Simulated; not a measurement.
Db35+, 70 electrons, occupied as [Xe] 4f14 5d2.

Method: Dirac Kohn-Sham, PBE, spin-unpolarised, spherical densities, point nucleus; open shells fill j = l - 1/2 first; computed with a radial shooting solver on a logarithmic mesh with Libxc functionals.

Energy parts (Ry):
| part | energy |
|---|---|
| total | -78460.0893 |
| kinetic | 106688.1631 |
| electron-nucleus | -206432.7222 |
| Hartree | 22426.9040 |
| exchange-correlation | -1142.4342 |

Orbitals (lengths in bohr, moments of r in powers of bohr; r(max) is where P^2 peaks; r(90%) holds 90 % of the orbital's charge):
orbital  occ.  eigenvalue (Ry)    r(max)  r(90%)       <r^4>
1s1/2       2        -11976.06  0.006165  0.0208   9.201e-08
2s1/2       2        -2426.139   0.03895  0.0727  0.00001157
2p1/2       2        -2349.114   0.02651  0.0621   6.326e-06
2p3/2       4        -1790.943   0.03734  0.0783  0.00001575
3s1/2       2        -697.2196    0.1112   0.177   0.0004118
3p1/2       2        -662.8723    0.1020   0.169   0.0003408
3p3/2       4        -529.4862    0.1231   0.199   0.0006575
3d3/2       4        -479.3333   0.09359   0.176   0.0004009
3d5/2       6        -454.8416   0.09891   0.184   0.0004771
4s1/2       2        -247.8896    0.2455   0.365    0.007696
4p1/2       2        -231.9506    0.2405   0.364    0.007567
4p3/2       4        -194.3045    0.2793   0.418     0.01324
4d3/2       4        -170.3808    0.2650   0.416     0.01267
4d5/2       6        -163.8589    0.2753   0.430     0.01454
4f5/2       6        -132.5561    0.2262   0.413     0.01200
4f7/2       8        -130.6521    0.2305   0.419     0.01278
5s1/2       2        -114.1673    0.4831   0.682     0.09645
5p1/2       2        -107.1061    0.4886   0.696      0.1040
5p3/2       4        -94.99376    0.5526   0.777      0.1623
5d3/2       2        -84.48169    0.5645   0.809      0.1872
5d5/2       0        -82.39130    0.5810   0.829      0.2073
5f5/2       0        -69.46963    0.5937   0.876      0.2524
5f7/2       0        -68.89395    0.6007   0.885      0.2624
6s1/2       0        -65.86156    0.8442    1.13      0.7338
6p1/2       0        -62.45630    0.8646    1.16      0.8117
6p3/2       0        -57.13149    0.9519    1.26       1.148

The highest occupied level is 5d3/2 at -1149.4 eV. Summed over all electrons, <r^2> = 6.368 bohr^2, which gives a Langevin (diamagnetic) susceptibility term of -5.04 x 10^-6 cm^3/mol. For comparison, the ionisation energy in NIST's Atomic Spectra Database is 1168 eV (theoretical). In exact Kohn-Sham theory the highest level is minus the ionisation energy, but local and semilocal functionals leave it too shallow, through self-interaction and a potential that decays too fast; potentials with the right tail come closer. The density falls to 0.001 e/bohr^3 at r = 1.31 bohr.

Beside tabulated values, note that spin-unpolarised runs miss the spin-polarisation part of the exchange energy of open shells.

Run time: the run behind this took 0.22 s of wall time on one thread (processor not recorded).
